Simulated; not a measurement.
System: BSiH3F, charge 0, doublet. BSiH3F (SMILES FB[SiH2], doublet).
B3LYP-D3(BJ)/def2-TZVP minimum from the program:
```
Si
H 1 1.4761
H 1 1.4773 2 113.39
B 1 1.9631 2 121.36 3 -180.00
F 4 1.3337 1 120.78 2 180.00
H 4 1.1952 5 118.00 1 180.00
```
Charge 0, spin multiplicity 2.

Total energies in hartree. Open shells are spin-unrestricted; no spin-orbit coupling. Cores are frozen in correlated methods. No relativity. Where a partner has so few electrons that a lower coupled-cluster level is exact, that level stands in.

```csv
species,HF/cc-pV(T+d)Z,CCSD(T)/cc-pV(T+d)Z,HF/cc-pV(Q+d)Z,CCSD(T)/cc-pV(Q+d)Z,CCSD(T)/cc-pV(D+d)Z,CCSDT(Q)/cc-pV(D+d)Z
"1: BSiH3F (SMILES FB[SiH2], doublet)",-414.86140,-415.36462,-414.87455,-415.41311,-415.20403,-415.20586
2: B (doublet),-24.53207,-24.59810,-24.53297,-24.60084,-24.58941,-24.58977
3: F (doublet),-99.40552,-99.62036,-99.41377,-99.65026,-99.52757,-99.52776
4: H (doublet),-0.49981,-0.49981,-0.49995,-0.49995,-0.49928,-0.49928
5: Si (triplet),-288.85649,-288.93344,-288.85845,-288.93781,-288.91643,-288.91690
```

Q: Work out the atomisation energy (electronic, to ground-state atoms) in kcal/mol: take Hartree-Fock from cc-pV(Q+d)Z, extrapolate the CCSD(T) correlation energy as X^-3 (X = 3, 4), and add CCSDT(Q) - CCSD(T) in cc-pV(D+d)Z. 1 hartree = 627.51 kcal/mol.

A: 
Species 1: correlation (64·(-0.53856) - 27·(-0.50322))/37 = -0.56435; step -0.00183; E1 = -414.87455 + (-0.56435) + (-0.00183) = -415.44073
Species 2: correlation (64·(-0.06787) - 27·(-0.06603))/37 = -0.06921; step -0.00036; E2 = -24.53297 + (-0.06921) + (-0.00036) = -24.60254
Species 3: correlation (64·(-0.23649) - 27·(-0.21484))/37 = -0.25229; step -0.00019; E3 = -99.41377 + (-0.25229) + (-0.00019) = -99.66625
Species 4: correlation (64·(0.00000) - 27·(0.00000))/37 = 0.00000; step +0.00000; E4 = -0.49995 + (0.00000) + (+0.00000) = -0.49995
Species 5: correlation (64·(-0.07936) - 27·(-0.07695))/37 = -0.08112; step -0.00047; E5 = -288.85845 + (-0.08112) + (-0.00047) = -288.94004
-1·E1 +1·E2 +1·E3 +3·E4 +1·E5 = 0.73205 hartree = 459.4 kcal/mol.
